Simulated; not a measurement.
Sg I, 106 electrons, occupied as [Rn] 5f14 6d4 7s2.

All-electron calculation, Dirac Kohn-Sham, revPBE, spin-unpolarised, spherical densities, point nucleus; open shells fill j = l - 1/2 first. Program: a radial shooting solver on a logarithmic mesh with Libxc functionals.

Energy parts (eV):
total: -1111018.62
kinetic: 1519946.61
electron-nucleus: -3017030.53
Hartree: 403242.30
exchange-correlation: -17177.00

Orbitals (lengths in bohr, moments of r in powers of bohr; r(max) is where P^2 peaks):
orbital,occ.,eigenvalue (eV),<r>,r(max),<1/r>
1s1/2,2,-165943.0,0.01081,0.006023,165.8
2s1/2,2,-32835.34,0.04451,0.03827,43.45
2p1/2,2,-31759.24,0.03519,0.02593,43.14
2p3/2,4,-23763.10,0.04757,0.03693,26.91
3s1/2,2,-8647.186,0.1172,0.1094,15.37
3p1/2,2,-8167.052,0.1092,0.1004,15.21
3p3/2,4,-6257.230,0.1313,0.1218,10.88
3d3/2,4,-5559.098,0.1122,0.09256,10.78
3d5/2,6,-5212.400,0.1184,0.09794,10.07
4s1/2,2,-2383.907,0.2521,0.2425,6.554
4p1/2,2,-2160.790,0.2487,0.2376,6.416
4p3/2,4,-1628.964,0.2898,0.2774,4.943
4d3/2,4,-1295.270,0.2821,0.2636,4.774
4d5/2,6,-1205.009,0.2934,0.2742,4.521
4f5/2,6,-765.7157,0.2738,0.2263,4.297
4f7/2,8,-739.8174,0.2791,0.2307,4.203
5s1/2,2,-576.8549,0.5054,0.4878,2.997
5p1/2,2,-482.1586,0.5179,0.4957,2.874
5p3/2,4,-337.3087,0.6019,0.5727,2.304
5d3/2,4,-203.3304,0.6471,0.5986,2.090
5d5/2,6,-182.3743,0.6741,0.6215,1.986
6s1/2,2,-89.3584,1.082,0.9986,1.273
6p1/2,2,-59.0217,1.184,1.067,1.146
6p3/2,4,-34.0186,1.451,1.279,0.8956
5f5/2,6,-30.0694,0.8543,0.6978,1.539
5f7/2,8,-26.3802,0.8787,0.7124,1.495
7s1/2,2,-6.5160,3.028,2.553,0.4187
6d3/2,4,-3.9041,2.290,1.690,0.5733
6d5/2,0,-2.6026,2.560,1.821,0.5162

The highest occupied level is 6d3/2 at -3.904 eV. Summed over all electrons, <r^2> = 85.04 bohr^2, which gives a Langevin (diamagnetic) susceptibility term of -67.4 x 10^-6 cm^3/mol. The density falls to 0.001 e/bohr^3 at r = 4.78 bohr. For comparison, the ionisation energy in NIST's Atomic Spectra Database is 7.8 eV (semi-empirical). In exact Kohn-Sham theory the highest level is minus the ionisation energy, but local and semilocal functionals leave it too shallow, through self-interaction and a potential that decays too fast; potentials with the right tail come closer.

Beside tabulated values, note that spin-unpolarised runs miss the spin-polarisation part of the exchange energy of open shells.

The run behind this took 0.32 s of wall time on one thread (processor not recorded).
